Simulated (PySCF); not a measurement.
C$_{4}$H$_{10}$NO, charge +1, singlet, geometry from GFN2-xTB. Base run: R2SCAN/STO-3G (PySCF).

Input for PySCF:
```python
from pyscf import gto, scf, dft

mol = gto.Mole()
mol.atom = '''
    C     1.84451228   -0.16032595   -0.88613207
    C     0.81613648    0.22032475    0.09313187
    O     0.87003053    0.83110118    1.09253692
    N    -0.60532822   -0.31101254   -0.31495900
    C    -1.51015039    0.83969760   -0.49868829
    C    -1.09504241   -1.22078725    0.73817131
    H     2.81045386    0.22653082   -0.56585121
    H     1.91371221   -1.24471026   -0.97781629
    H     1.61364826    0.24472685   -1.87188964
    H    -0.53392805   -0.82675388   -1.19809560
    H    -2.51417359    0.49527017   -0.73911591
    H    -1.54389341    1.41956856    0.42300316
    H    -1.15033541    1.47752753   -1.30427800
    H    -0.43354487   -2.08042875    0.83147776
    H    -1.11917926   -0.68859876    1.68848541
    H    -2.09844226   -1.56830884    0.49960104
'''
mol.basis = 'sto-3g'
mol.charge = 1
mol.verbose = 4
mol.build()

mf = dft.RKS(mol)
mf.xc = 'r2scan'
mf.kernel()
mf.analyze()
```

The base run was repeated with changes; each row names its change, and settings that it needs were set with it.

```json
[
 {"change": "base", "E (Eh)": "-284.43374", "HOMO (eV)": "-10.63", "HOMO-LUMO gap (eV)": "5.56", "core-seconds (rough)": "10", "outcome": "converged"},
 {"change": "functional = pbe", "E (Eh)": "-284.20326", "HOMO (eV)": "-10.28", "HOMO-LUMO gap (eV)": "4.97", "core-seconds (rough)": "8", "outcome": "converged"},
 {"change": "functional = b3lyp", "E (Eh)": "-284.55385", "HOMO (eV)": "-11.73", "HOMO-LUMO gap (eV)": "7.46", "core-seconds (rough)": "6", "outcome": "converged"},
 {"change": "functional = tpss", "E (Eh)": "[?]", "HOMO (eV)": "[?]", "HOMO-LUMO gap (eV)": "[?]", "core-seconds (rough)": "10", "outcome": "converged"},
 {"change": "functional = mn15", "E (Eh)": "-282.98002", "HOMO (eV)": "-12.79", "HOMO-LUMO gap (eV)": "9.59", "core-seconds (rough)": "10", "outcome": "converged"},
 {"change": "functional = pw6b95", "E (Eh)": "-284.92404", "HOMO (eV)": "-12.25", "HOMO-LUMO gap (eV)": "8.30", "core-seconds (rough)": "9", "outcome": "converged"},
 {"change": "functional = blyp; dispersion = d3bjm", "E (Eh)": "-284.42496", "HOMO (eV)": "-10.19", "HOMO-LUMO gap (eV)": "5.01", "core-seconds (rough)": "5", "outcome": "converged"},
 {"change": "functional = pw91,pw91", "E (Eh)": "-284.43477", "HOMO (eV)": "-10.37", "HOMO-LUMO gap (eV)": "4.98", "core-seconds (rough)": "9", "outcome": "converged"},
 {"change": "functional = m06", "E (Eh)": "-284.29578", "HOMO (eV)": "-11.94", "HOMO-LUMO gap (eV)": "7.77", "core-seconds (rough)": "9", "outcome": "converged"},
 {"change": "functional = wb97x", "E (Eh)": "-284.53924", "HOMO (eV)": "-14.44", "HOMO-LUMO gap (eV)": "13.01", "core-seconds (rough)": "10", "outcome": "converged"},
 {"change": "functional = o3lyp", "E (Eh)": "[?]", "HOMO (eV)": "[?]", "HOMO-LUMO gap (eV)": "[?]", "core-seconds (rough)": "6", "outcome": "converged"},
 {"change": "functional = bp86", "E (Eh)": "[?]", "HOMO (eV)": "[?]", "HOMO-LUMO gap (eV)": "[?]", "core-seconds (rough)": "8", "outcome": "converged"},
 {"change": "functional = b97m_v", "E (Eh)": "-", "HOMO (eV)": "-", "HOMO-LUMO gap (eV)": "-", "core-seconds (rough)": "-", "outcome": "cut at the time limit"}
]
```

**Question.** Some entries are withheld; supply them.

**Answer.** 
- functional = tpss, E (Eh): -284.65730
- functional = tpss, HOMO (eV): -10.47
- functional = tpss, HOMO-LUMO gap (eV): 5.25
- functional = o3lyp, E (Eh): -284.53493
- functional = o3lyp, HOMO (eV): -11.17
- functional = o3lyp, HOMO-LUMO gap (eV): 6.46
- functional = bp86, E (Eh): -284.55919
- functional = bp86, HOMO (eV): -10.38
- functional = bp86, HOMO-LUMO gap (eV): 5.00

Absolute energies of different levels of theory aren't comparable as measures of quality.
